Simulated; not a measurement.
C8H14Pt, triplet, at the geometry of the source list (the multiplicity is a formal guess) (core potentials on Pt). Base run: CAM-B3LYP/def2-SV(P).

Geometry (Å):
```xyz
23

Pt     0.1618     0.0510     0.0155
C     -1.3916    -1.6286     0.3865
C     -1.3730    -1.3408    -1.0058
C     -1.8413    -0.0187    -1.1792
C     -2.1010     0.5304     0.0982
C     -1.8434    -0.4787     1.0644
H     -1.2301    -2.5998     0.8294
H     -1.2152    -2.0633    -1.7931
H     -2.0593     0.4569    -2.1236
H     -2.5946     1.4721     0.2869
H     -2.0770    -0.4196     2.1171
C      0.9675     1.2153     1.5158
H      0.8560     0.6630     2.4540
H      0.3761     2.1348     1.5718
H      2.0159     1.4872     1.3982
C      1.1464     1.2646    -1.3280
H      0.6106     2.2194    -1.3641
H      1.0781     0.7794    -2.3075
H      2.1956     1.4666    -1.1147
C      1.8621    -1.1147     0.1071
H      1.8755    -1.7468    -0.7849
H      1.7731    -1.7513     0.9920
H      2.8077    -0.5785     0.1640
```
Charge 0, spin multiplicity 3.
Orbitals are unrestricted.
All else is at the program's defaults.
Base energy -431.89373 Eh.

The base run was repeated with changes; each row names its change, and settings that it needs were set with it.

```csv
change,ΔE vs base (eV),<S^2>
base,0.00,2.010
charge = 2; multiplicity = 3,16.99,2.013
charge = 0; multiplicity = 5,3.77,6.011
charge = 1; multiplicity = 2,3.89,0.766
charge = 2; multiplicity = 3; reference = restricted open-shell,…,2.000
charge = 1; multiplicity = 4,7.97,3.766
charge = 1; multiplicity = 2; reference = restricted open-shell,3.95,0.750
charge = -1; multiplicity = 2,…,…
charge = 0; multiplicity = 7,9.34,12.016
charge = 0; multiplicity = 1,-4.12,0.000
reference = restricted open-shell,0.06,2.000
charge = -1; multiplicity = 2; reference = restricted open-shell,…,0.750
```

Problem. Complete the blanks.

Solution. 
- charge = 2; multiplicity = 3; reference = restricted open-shell, ΔE vs base (eV): 17.06
- charge = -1; multiplicity = 2, ΔE vs base (eV): -2.77
- charge = -1; multiplicity = 2, <S^2>: 0.758
- charge = -1; multiplicity = 2; reference = restricted open-shell, ΔE vs base (eV): -2.74

All states are at the same geometry, so the differences are vertical. Another spin state of an ion may lie lower. Anions depend strongly on diffuse functions, and one that lies above the neutral species isn't bound at this level. A row whose <S^2> is well above S(S+1) is a mixture of spin states.
